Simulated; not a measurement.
The nuclear charge of the hassium ion Hs+ is varied continuously with 107 electrons held in [Rn] 5f14 6d5 7s2. Method: Dirac Kohn-Sham, PBE, spin-unpolarised, spherical densities, finite nucleus; open shells fill j = l - 1/2 first; Fermi nuclear charge, rms radius 5.97 fm (estimated from 0.836 A^(1/3) + 0.57 fm); computed with a radial shooting solver on a logarithmic mesh with Libxc functionals. By the Hellmann-Feynman theorem dE/dZ = E(electron-nucleus)/Z, the electronic potential at the nucleus (averaged over a nucleus of fixed radius).

Z      E (hartree)  E(electron-nucleus)/Z (hartree)   HOMO  e(HOMO) (eV)  <r> HOMO (bohr)
107.5  -42324.3284                         -1068.11  6d5/2        -7.877            2.173
107.6  -42431.2456                         -1070.23  6d5/2        -8.836            2.143
107.7  -42538.3746                         -1072.35  6d5/2        -9.817            2.115
107.8  -42645.7158                         -1074.48  6d5/2       -10.819            2.089
107.9  -42753.2698                         -1076.61  6d5/2       -11.841            2.064
108    -42861.0370                         -1078.74  6d5/2       -12.883            2.041
108.1  -42969.0179                         -1080.88  6d5/2       -13.944            2.018
108.2  -43077.2130                         -1083.02  6d5/2       -15.023            1.997
108.3  -43185.6229                         -1085.17  6d5/2       -16.120            1.976
108.4  -43294.2480                         -1087.33  6d5/2       -17.235            1.956
108.5  -43403.0888                         -1089.49  6d5/2       -18.368            1.937
108.6  -43512.1459                         -1091.65  6d5/2       -19.517            1.919
108.7  -43621.4198                         -1093.82  6d5/2       -20.683            1.901
108.8  -43730.9110                         -1096.00  6d5/2       -21.865            1.884
108.9  -43840.6201                         -1098.18  6d5/2       -23.063            1.868
109    -43950.5476                         -1100.37  6d5/2       -24.277            1.852

The central difference of E at Z = 108 is -1078.741 hartree, to compare with the third column; the second derivative is -21.4 hartree.

Time and hardware: 16 timed runs behind this took 0.25 to 0.31 s of wall time each (median 0.28 s), on one thread (processor not recorded).
